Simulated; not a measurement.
The numbers below are computed, except where a source is named.
Question: Coulomb parameter of the 5d shell of the gold ion Au3+ in the model configuration [Xe] 4f14 5d6.5 6p1.5, as a second difference U = [E(n + 1) + E(n - 1) - 2 E(n)] / (1)^2 with all orbitals relaxed. "Bare": the charge of the atom changes with n. "Screened": the 6p shell takes up the change at fixed total charge, which measures U(5d,5d) + U(6p,6p) - 2 U(5d,6p). Code: a radial shooting solver on a logarithmic mesh with Libxc functionals. Model: Dirac Kohn-Sham, PBE, spin-unpolarised, spherical densities, point nucleus; open shells are shared between the two j in proportion to 2j + 1. Estimate both.

Answer: U(bare) = 14.038 eV, U(screened by 6p) = 2.471 eV.

Run times: 5 timed runs behind this needed 0.19 to 0.2 s of wall time each (median 0.2 s), on one thread (processor not recorded).
